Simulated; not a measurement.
Calculated with an electronic-structure code (gas phase, PBE0-D4/def2-TZVP geometries, no zero-point term in ΔE). CCSD(T)/CBS adds triple-zeta CCSD(T) − MP2 to the extrapolated MP2 energy (def2 sets, frozen cores). Scalar relativity is left out up to krypton. Each species was taken in one conformer, which may not be the lowest.

Consider the redistribution: `C[SiH](F)[ZnH]` + `[OH][Al]([F])[F]` → `[OH][Al]([F])[ZnH]` + `C[SiH](F)F`.

`C[SiH](F)[ZnH]`:

```xyz
9

C    -0.144    1.276    0.533
Si   -0.393   -0.215   -0.566
F    -0.009    0.226   -2.077
Zn    0.923   -2.137    0.013
H    -0.466    1.045    1.553
H     0.904    1.580    0.571
H    -0.737    2.122    0.175
H    -1.857   -0.516   -0.596
H     1.779   -3.383    0.393
```

`[OH][Al]([F])[F]`:

Cartesian coordinates in Å:
```
O 0.306 -0.560 1.065
Al -0.193 0.019 -0.425
F -1.009 -0.975 -1.430
F 0.109 1.553 -0.914
H 0.787 -0.037 1.703
```

`[OH][Al]([F])[ZnH]`:

Cartesian coordinates in Å:
```
O -0.148 1.043 1.464
Al -0.269 0.478 -0.128
F -1.028 1.454 -1.235
Zn 0.669 -1.733 -0.743
H -0.487 1.884 1.770
H 1.262 -3.127 -1.127
```

`C[SiH](F)F`:

Z-matrix (Å, degrees):
```
C
Si 1 1.840
H 1 1.092 2 110.7
H 1 1.093 2 110.6 3 -120.1
H 1 1.093 2 110.6 3 120.1
F 2 1.591 1 109.8 3 58.6
F 2 1.591 1 109.8 3 -58.5
H 2 1.477 1 114.8 3 -179.9
```

```
             species  HF/CBS(def2) energy (Eh)
    `C[SiH](F)[ZnH]`               -2207.14471
  `[OH][Al]([F])[F]`                -516.62331
`[OH][Al]([F])[ZnH]`               -2195.47198
        `C[SiH](F)F`                -528.30809
```

Task: Work out ΔE.

Result: ΔE = (-2195.47198) + (-528.30809) − (-2207.14471) − (-516.62331) = -0.01205 Eh = -7.6 kcal/mol. CCSD(T)/CBS gives -4.3 kcal/mol.

Largest T1 diagnostic among the species: 0.015.

In def2-TZVPP, CCSD(T) changes the Hartree–Fock value by +3.0 kcal/mol (the triples alone add +0.2 kcal/mol) and MP2 changes it by +4.0 kcal/mol.

Wall-clock times of runs on species here (5 to 9 atoms): PBE0-D4/def2-TZVPP single point (4 runs), 1.2 to 3.9 s each on 2 to 4 threads; CCSD(T)/def2-TZVPP single point (2 runs), 3.8 to 13 s each on one NVIDIA H100 GPU, with 2 threads; PBE0-D4/def2-TZVP relaxation (4 runs), 12 to 62 s each on 2 to 4 threads; PBE0-D4/def2-TZVP vibrational analysis (3 runs), 28 s to 2.1 min each on 2 threads. They ran on various AMD EPYC and Arm Neoverse processors. The hosts and some GPUs were shared with other jobs. The program was a development build.
